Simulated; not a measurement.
Born–Oppenheimer molecular dynamics of C2H9BO (13 atoms, charge 0, multiplicity 1). It starts from a rough guess of a transition structure, not a stationary point.

The calculation used UKS r2SCANh/6-31G* in the program.

```
ensemble                      : NVE (velocity Verlet)
time step                     : 0.5 fs
steps asked                   : 150
starting velocities drawn for : 300 K
seed                          : 2840
```

Frames 1 fs apart, positions in Å, forces in eV/Å.

Velocities at 10.0 fs (Å/ps):

```
B -2.67 4.33 3.31
H -26.00 39.33 33.81
C 0.79 -1.19 -4.51
C 2.30 -2.98 -1.62
H -2.38 -31.19 -84.77
O 1.11 -0.57 5.91
H -4.79 0.37 2.55
H 23.85 13.68 15.78
H 17.52 -16.27 8.08
H -11.92 -15.25 -19.04
H -4.76 -12.34 -12.11
H -9.64 16.69 9.22
H -7.70 17.25 -9.75
```

```xyz
13
Properties=species:S:1:pos:R:3:forces:R:3 time_fs=10.0 energy_less_start_eV=-0.442 T=610
B -0.164 0.044 -0.170 0.03 0.28 1.91
H -0.822 0.567 -0.940 -1.29 1.00 -1.88
C 1.078 1.023 0.194 -0.80 -1.20 -0.34
C -1.170 -0.594 0.902 0.64 0.44 0.03
H -0.179 -0.715 -1.752 -0.55 -0.34 -0.93
O 0.376 -1.251 -1.169 -0.12 -0.10 0.26
H 0.679 1.970 0.521 -0.30 0.45 0.21
H 1.570 0.572 1.024 1.07 -0.11 0.89
H 1.790 1.263 -0.599 0.14 -0.13 -0.17
H -1.629 0.282 1.377 -0.30 -0.11 0.07
H -0.739 -1.188 1.710 0.16 -0.18 0.08
H -1.955 -1.180 0.409 -0.02 0.06 0.12
H 1.228 -0.863 -1.335 1.35 -0.06 -0.26
13
Properties=species:S:1:pos:R:3:forces:R:3 time_fs=11.0 energy_less_start_eV=-0.550 T=685
B -0.167 0.048 -0.166 -0.30 0.40 1.25
H -0.854 0.611 -0.915 -0.86 0.62 -1.57
C 1.079 1.021 0.190 -0.32 -1.30 0.61
C -1.167 -0.597 0.900 0.66 0.32 -0.06
H -0.183 -0.749 -1.839 0.50 -1.27 0.66
O 0.377 -1.252 -1.163 -0.96 1.23 -1.28
H 0.673 1.973 0.524 -0.14 0.24 0.03
H 1.598 0.586 1.043 0.53 0.16 0.20
H 1.808 1.246 -0.592 0.04 -0.02 -0.23
H -1.643 0.266 1.359 -0.30 0.20 0.35
H -0.743 -1.201 1.698 0.19 -0.20 0.23
H -1.964 -1.163 0.419 -0.08 -0.15 -0.10
H 1.227 -0.846 -1.346 1.04 -0.22 -0.11
13
Properties=species:S:1:pos:R:3:forces:R:3 time_fs=12.0 energy_less_start_eV=-0.536 T=676
B -0.170 0.053 -0.161 -0.84 0.74 0.42
H -0.894 0.660 -0.905 -0.19 0.06 -1.00
C 1.079 1.019 0.186 0.18 -1.22 1.47
C -1.164 -0.599 0.899 0.59 0.20 -0.05
H -0.182 -0.795 -1.921 1.13 -1.66 1.89
O 0.378 -1.251 -1.158 -1.00 2.09 -2.57
H 0.665 1.977 0.528 0.06 -0.06 -0.17
H 1.632 0.601 1.065 -0.03 0.38 -0.46
H 1.826 1.229 -0.587 -0.11 0.06 -0.23
H -1.659 0.253 1.344 -0.24 0.40 0.57
H -0.745 -1.216 1.688 0.17 -0.15 0.29
H -1.975 -1.148 0.427 -0.08 -0.32 -0.27
H 1.235 -0.831 -1.357 0.34 -0.51 0.12
13
Properties=species:S:1:pos:R:3:forces:R:3 time_fs=13.0 energy_less_start_eV=-0.452 T=618
B -0.173 0.059 -0.155 -1.32 1.10 -0.31
H -0.935 0.711 -0.904 0.44 -0.48 -0.45
C 1.079 1.015 0.183 0.62 -1.00 2.03
C -1.161 -0.602 0.897 0.37 0.12 0.07
H -0.171 -0.857 -1.984 1.34 -1.60 2.57
O 0.378 -1.250 -1.154 -0.62 2.43 -3.35
H 0.658 1.981 0.530 0.25 -0.32 -0.35
H 1.665 0.619 1.082 -0.49 0.45 -0.92
H 1.844 1.212 -0.584 -0.31 0.12 -0.18
H -1.677 0.243 1.335 -0.08 0.41 0.67
H -0.745 -1.233 1.682 0.12 -0.04 0.26
H -1.986 -1.136 0.433 0.00 -0.41 -0.38
H 1.247 -0.821 -1.368 -0.32 -0.78 0.33
13
Properties=species:S:1:pos:R:3:forces:R:3 time_fs=14.0 energy_less_start_eV=-0.400 T=582
B -0.178 0.065 -0.150 -1.63 1.36 -0.85
H -0.973 0.756 -0.908 0.92 -0.89 -0.03
C 1.080 1.010 0.181 0.95 -0.74 2.24
C -1.157 -0.604 0.895 -0.03 0.09 0.28
H -0.146 -0.934 -2.023 1.19 -1.27 2.71
O 0.377 -1.247 -1.153 -0.15 2.30 -3.53
H 0.654 1.982 0.528 0.37 -0.46 -0.47
H 1.694 0.642 1.090 -0.78 0.38 -1.11
H 1.858 1.197 -0.583 -0.51 0.16 -0.13
H -1.696 0.237 1.331 0.15 0.26 0.65
H -0.745 -1.250 1.678 0.05 0.11 0.15
H -1.997 -1.127 0.436 0.17 -0.42 -0.40
H 1.255 -0.819 -1.376 -0.70 -0.89 0.48
13
Properties=species:S:1:pos:R:3:forces:R:3 time_fs=15.0 energy_less_start_eV=-0.431 T=603
B -0.185 0.073 -0.145 -1.75 1.52 -1.20
H -1.002 0.793 -0.912 1.21 -1.15 0.24
C 1.082 1.005 0.182 1.14 -0.51 2.14
C -1.153 -0.606 0.894 -0.51 0.09 0.50
H -0.111 -1.022 -2.037 0.68 -0.77 2.20
O 0.377 -1.243 -1.153 0.32 1.78 -2.97
H 0.653 1.979 0.523 0.41 -0.44 -0.51
H 1.715 0.668 1.088 -0.89 0.21 -1.04
H 1.868 1.183 -0.583 -0.67 0.19 -0.10
H -1.714 0.233 1.334 0.42 0.01 0.56
H -0.744 -1.266 1.675 -0.02 0.26 0.02
H -2.007 -1.123 0.435 0.38 -0.36 -0.36
H 1.258 -0.825 -1.379 -0.71 -0.82 0.52
13
Properties=species:S:1:pos:R:3:forces:R:3 time_fs=16.0 energy_less_start_eV=-0.498 T=649
B -0.193 0.082 -0.142 -1.72 1.58 -1.40
H -1.019 0.820 -0.914 1.35 -1.29 0.40
C 1.084 1.000 0.184 1.12 -0.37 1.75
C -1.149 -0.609 0.893 -0.97 0.10 0.68
H -0.070 -1.119 -2.030 -0.18 -0.26 0.90
O 0.376 -1.237 -1.155 0.79 1.03 -1.51
H 0.656 1.972 0.512 0.35 -0.26 -0.49
H 1.728 0.697 1.076 -0.82 -0.05 -0.72
H 1.871 1.172 -0.584 -0.74 0.21 -0.13
H -1.728 0.230 1.342 0.63 -0.23 0.44
H -0.743 -1.279 1.672 -0.06 0.37 -0.10
H -2.013 -1.122 0.430 0.56 -0.28 -0.28
H 1.253 -0.839 -1.377 -0.34 -0.56 0.46
13
Properties=species:S:1:pos:R:3:forces:R:3 time_fs=17.0 energy_less_start_eV=-0.520 T=665
B -0.202 0.092 -0.140 -1.57 1.55 -1.47
H -1.024 0.834 -0.912 1.36 -1.30 0.47
C 1.088 0.994 0.188 0.88 -0.29 1.11
C -1.147 -0.611 0.893 -1.30 0.11 0.78
H -0.030 -1.217 -2.015 -1.13 -0.03 -0.88
O 0.376 -1.231 -1.158 1.08 0.41 0.52
H 0.662 1.962 0.497 0.23 0.03 -0.40
H 1.733 0.725 1.057 -0.53 -0.35 -0.16
H 1.867 1.162 -0.587 -0.73 0.22 -0.21
H -1.735 0.224 1.355 0.75 -0.39 0.32
H -0.743 -1.289 1.669 -0.05 0.41 -0.15
H -2.013 -1.124 0.423 0.67 -0.21 -0.20
H 1.246 -0.858 -1.371 0.33 -0.17 0.28
13
Properties=species:S:1:pos:R:3:forces:R:3 time_fs=18.0 energy_less_start_eV=-0.531 T=674
B -0.213 0.104 -0.139 -1.30 1.42 -1.39
H -1.016 0.835 -0.906 1.24 -1.19 0.42
C 1.092 0.988 0.192 0.40 -0.25 0.29
C -1.145 -0.613 0.893 -1.44 0.13 0.77
H -0.001 -1.317 -2.007 -1.50 -0.13 -1.79
O 0.377 -1.225 -1.161 0.79 0.11 1.73
H 0.671 1.953 0.478 0.07 0.37 -0.27
H 1.733 0.749 1.037 -0.08 -0.66 0.56
H 1.856 1.154 -0.591 -0.62 0.21 -0.32
H -1.736 0.214 1.370 0.75 -0.43 0.24
H -0.743 -1.295 1.664 0.01 0.37 -0.15
H -2.007 -1.127 0.413 0.67 -0.16 -0.14
H 1.242 -0.878 -1.362 1.02 0.20 0.05
13
Properties=species:S:1:pos:R:3:forces:R:3 time_fs=19.0 energy_less_start_eV=-0.607 T=727
B -0.225 0.117 -0.139 -0.88 1.14 -1.12
H -0.995 0.826 -0.896 0.95 -0.93 0.24
C 1.096 0.982 0.197 -0.18 -0.20 -0.47
C -1.145 -0.614 0.893 -1.38 0.14 0.65
H 0.015 -1.417 -2.016 -0.95 -0.03 -0.85
O 0.378 -1.219 -1.163 -0.02 -0.19 1.02
H 0.680 1.947 0.456 -0.06 0.63 -0.15
H 1.732 0.767 1.022 0.39 -0.89 1.22
H 1.839 1.148 -0.599 -0.45 0.18 -0.43
H -1.729 0.201 1.388 0.62 -0.35 0.21
H -0.743 -1.297 1.657 0.11 0.26 -0.09
H -1.995 -1.133 0.403 0.55 -0.14 -0.11
H 1.247 -0.897 -1.353 1.30 0.36 -0.13
13
Properties=species:S:1:pos:R:3:forces:R:3 time_fs=20.0 energy_less_start_eV=-0.669 T=770
B -0.237 0.131 -0.140 -0.25 0.64 -0.60
H -0.966 0.807 -0.883 0.46 -0.47 -0.14
C 1.101 0.976 0.201 -0.63 -0.08 -0.88
C -1.145 -0.616 0.895 -1.14 0.16 0.46
H 0.021 -1.518 -2.033 -0.08 0.56 0.87
O 0.379 -1.213 -1.165 -0.50 -0.69 -0.60
H 0.688 1.947 0.433 -0.12 0.71 -0.04
H 1.735 0.777 1.019 0.63 -0.96 1.49
H 1.818 1.144 -0.610 -0.27 0.12 -0.48
H -1.717 0.184 1.408 0.38 -0.17 0.22
H -0.742 -1.297 1.650 0.24 0.10 0.00
H -1.978 -1.139 0.391 0.34 -0.15 -0.09
H 1.264 -0.913 -1.344 0.91 0.24 -0.19
13
Properties=species:S:1:pos:R:3:forces:R:3 time_fs=21.0 energy_less_start_eV=-0.632 T=743
B -0.250 0.146 -0.142 0.58 -0.06 0.20
H -0.933 0.784 -0.872 -0.23 0.18 -0.76
C 1.104 0.969 0.205 -0.77 0.11 -0.81
C -1.147 -0.618 0.896 -0.77 0.17 0.22
H 0.027 -1.613 -2.041 0.55 1.27 2.09
O 0.380 -1.207 -1.166 -0.26 -1.17 -1.85
H 0.696 1.953 0.410 -0.07 0.55 0.06
H 1.744 0.778 1.030 0.47 -0.86 1.19
H 1.795 1.141 -0.626 -0.09 0.03 -0.45
H -1.700 0.166 1.430 0.07 0.06 0.27
H -0.738 -1.296 1.643 0.38 -0.06 0.07
H -1.957 -1.147 0.378 0.09 -0.18 -0.08
H 1.290 -0.926 -1.338 0.06 -0.04 -0.14
```

Of the whole run (75 fs, mean temperature of the second half 524 K): The conserved energy stayed within 0.3 meV per atom of its start (net change 0.071 meV per atom), so the integration is sound. The kinetic energy rose, since the run started high on the potential surface and went downhill. It ends in pieces (C2H7B + H2O), so much of that is their flight and rotation, not heat. A run of 0.075 ps of so small a system gives no equilibrium averages. The orbitals stay closed-shell, which can raise the energy where a bond breaks towards radicals; this wasn't checked here.

The run took 16 min on 2 threads of Arm Neoverse N1 (shared host), peak memory 0.26 GiB.
